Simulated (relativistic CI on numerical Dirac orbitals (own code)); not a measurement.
# Pu⁸⁷⁺: computed level list

Calculated at this level of theory: Dirac-Coulomb-Breit CI, KLI orbitals optimised for each configuration, model QED, unscaled Slater integrals (own radial code, finite nucleus).

Configuration list (outside the closed core 1s2): 2s2 2p3, 2s 2p4, 2p5, 2s2 2p2 3s, 2s2 2p2 3p, 2p4 3s, 2s2 2p2 3d, 2p4 3p, 2p4 3d, 2s 2p3 3s, 2s 2p3 3p, 2s 2p3 3d, 2s2 2p2 4s, 2s2 2p2 4p, 2s2 2p2 4d, 2s2 2p2 4f, 2s2 2p 3s2, 2s2 2p 3s 3p, 2s2 2p 3s 3d, 2s2 2p2 5s, 2s2 2p 3p2, 2s2 2p2 5p, 2s2 2p2 5d, 2s2 2p2 5f, 2s2 2p2 5g, 2s 2p3 4s, 2s2 2p 3p 3d, 2s 2p3 4p, 2s 2p2 3s2, 2s2 2p 3d2, 2s 2p3 4d, 2s 2p3 4f, 2s 2p2 3s 3p, 2s 2p2 3s 3d, 2s 2p2 3p2, 2s 2p2 3p 3d. Levels of other configurations are missing.

The lowest level is 2s2 2p3 2P°_3/2, with 49 % of that term; Hund's rules for 2s2 2p3 give 4S° with J = 3/2, of which the calculation keeps J, while another term leads.

| No. | Configuration | Term | J | E (10³ cm⁻¹) | % | Landé g |
| --- | --- | --- | --- | --- | --- | --- |
| 1 | 2s2 2p3 | 2P° | 3/2 | 0 | 49 | 1.280 |
| 2 | 2s2 2p3 | 4S° | 3/2 | 35434 | 56 | 1.413 |
| 3 | 2s2 2p3 | 2D° | 5/2 | 35600 | 100 | 1.135 |
| 4 | 2s2 2p3 | 2P° | 1/2 | 36257 | 100 | 0.577 |
| 5 | 2s 2p4(3P) | 4P | 5/2 | 39633 | 68 | 1.408 |
| 6 | 2s 2p4(1S) | 2S | 1/2 | 40862 | 66 | 1.931 |
| 7 | 2s 2p4(3P) | 2P | 3/2 | 40875 | 54 | 1.146 |
| 8 | 2s2 2p3 | 2P° | 3/2 | 71841 | 50 | 1.268 |
| 9 | 2s 2p4(3P) | 4P | 3/2 | 75437 | 87 | 1.572 |
| 10 | 2s 2p4(1D) | 2D | 5/2 | 75789 | 68 | 1.257 |
| 11 | 2s 2p4(3P) | 2P | 1/2 | 76639 | 66 | 1.309 |
| 12 | 2s 2p4(1D) | 2D | 3/2 | 76664 | 57 | 0.968 |
| 13 | 2p5 | 2P° | 3/2 | 81301 | 99 | 1.274 |
| 14 | 2s 2p4(3P) | 4P | 1/2 | 112389 | 42 | 1.882 |
| 15 | 2p2(3P) 3s | 4P | 1/2 | 113240 | 45 | 1.969 |
| 16 | 2p2(1S) 3p | 2P° | 1/2 | 114513 | 47 | 0.629 |
| 17 | 2p5 | 2P° | 1/2 | 117125 | 100 | 0.578 |
| 18 | 2p2(1S) 3p | 2P° | 3/2 | 125102 | 36 | 1.309 |
| 19 | 2p2(1S) 3d | 2D | 3/2 | 126039 | 44 | 0.773 |
| 20 | 2p2(1S) 3d | 2D | 5/2 | 128571 | 37 | 1.177 |
| 21 | 2p2(3P) 3s | 4P | 3/2 | 148933 | 88 | 1.631 |
| 22 | 2p2(3P) 3s | 2P | 1/2 | 149048 | 67 | 1.273 |
| 23 | 2p2(1D) 3s | 2D | 5/2 | 149074 | 66 | 1.275 |
| 24 | 2p2(1D) 3s | 2D | 3/2 | 149162 | 64 | 0.918 |
| 25 | 2p2(3P) 3p | 4P° | 1/2 | 150173 | 49 | 1.714 |
| 26 | 2p2(3P) 3p | 4D° | 3/2 | 150216 | 54 | 1.098 |
| 27 | 2p2(1D) 3p | 2F° | 5/2 | 150302 | 51 | 1.010 |
| 28 | 2p2(1D) 3p | 2P° | 3/2 | 150889 | 43 | 1.274 |
| 29 | 2s 2p3(2P°)<3P°> 3s | 4P° | 5/2 | 152692 | 49 | 1.550 |
| 30 | 2s 2p3(2P°)<3P°> 3s | 2P° | 3/2 | 153040 | 36 | 1.380 |

Energies count from the lowest computed level; ° marks odd parity. Percentages are summed over parent terms; the parents shown are those of the largest component, closed shells are left out there, and <> holds an intermediate term.

The mean weight of the leading LS term, summed over parents, in these 30 levels is 61 %, and that of the leading jj configuration (from the same eigenvectors) 100 %, so the LS labels are nominal.

At this charge energies of transitions that change n are usually good to better than 1 %, and those within a shell (Δn = 0) to a few per cent.

LS names give the leading component of a level, which can be under half, so a name can repeat, a term be missing and a line seem to break the LS rules.

Cost: the run behind this needed 2.7 s (wall time) on one thread (processor not recorded).
